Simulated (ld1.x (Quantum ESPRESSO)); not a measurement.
americium: TM pseudisation with PBE, scalar-relativistic reference atom.

| Item | Value |
| --- | --- |
| Element | americium |
| Generator | ld1.x (Quantum ESPRESSO) 7.5 |
| Type | norm-conserving Troullier–Martins (Kleinman–Bylander form) |
| Functional | PBE |
| Relativity | scalar-relativistic |
| Frozen core | [Rn] 5f6 |
| Valence charge | 3 |
| Reference configuration | 6d1 7s1 7p0 (charge +1) |
| Partial waves | 7p (bound, empty): rc 4.20 bohr; 6d (bound): rc 2.15 bohr; 7s (bound): rc 3.72 bohr |
| Local potential | the s channel |
| Core correction | Bessel-smoothed model core inside 1.50 bohr |

All-electron outer shells of the reference configuration (PBE, scalar-relativistic, ld1.x):

| shell | level (eV) | outermost node (bohr) | outermost maximum (bohr) |
| --- | --- | --- | --- |
| 5f | -12.33 | 0.41 | 0.95 |
| 7s | -9.74 | 1.63 | 3.15 |
| 6d | -7.87 | 1.00 | 2.22 |
| 7p | -5.45 | 2.06 | 4.30 |

What the tests gave:

```json
{"Cutoffs needed": "10 Ry and 18 Ry (the cutoffs (Ry, on a coarse ladder) from which the occupation-weighted sum of valence levels, in a spherical-Bessel basis at the reference potential, stays within 10 and 1 mRy of its value at 400 Ry)", "Ghost test": "no extra level below or beside the all-electron valence levels (p, d, s, f tested) (spherical-Bessel basis up to 400 Ry, 20 bohr box)", "Largest excitation error": "-54 meV (all-electron minus pseudo) for 6d1 7s0 7p0, out of 7 test configurations"}
```

Generation and tests took about 2.4 s on one core of a shared server CPU.
